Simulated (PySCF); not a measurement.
# Trend along the alkali metals: MSe molecules

PBE with triple-zeta basis sets in PySCF, for the lowest determinant that a PBE0 search found; no spin–orbit coupling. De refers to high-spin ground-configuration atoms. A positive dipole means M(−)Se(+).

| M | basis | state (unpaired electrons) | Re (Å) | ωe (cm⁻¹) | De (eV) | μ (D) |
| --- | --- | --- | --- | --- | --- | --- |
| Li | x2c-TZVPPall | doublet (π ↑) | 2.281 | 503 | 2.90 | -6.60 |
| Na | def2-TZVPP | doublet (π ↑) | 2.617 | 262 | 2.44 | -7.74 |
| K | def2-TZVPP | doublet (π ↑) | 2.977 | 190 | 2.51 | -9.76 |
| Cs | def2-TZVPP | doublet (π ↑) | 3.218 | 131 | 2.65 | -10.07 |
| Fr | cc-pVTZ-X2C/cc-pVTZ-DK | doublet (π ↑) | 3.264 | 119 | 2.50 | -9.55 |

The row for M = Rb is missing. Estimate Re, ωe and De as the mean of the rows for K and Cs, and compare with the calculation.

The means are 3.098 Å, 160 cm⁻¹ and 2.58 eV. PBE in def2-TZVPP gives RbSe as a doublet (π ↑) with Re = 3.141 Å, ωe = 144 cm⁻¹, De = 2.45 eV, so the estimate is off by -4.4 pm, +11 % and +0.13 eV.

The rows differ in basis set, which adds steps of its own.

These are scalar-relativistic numbers at best; spin–orbit coupling would shift them, the dissociation energy most. States were picked by a PBE0 search and need not be the measured ground states.
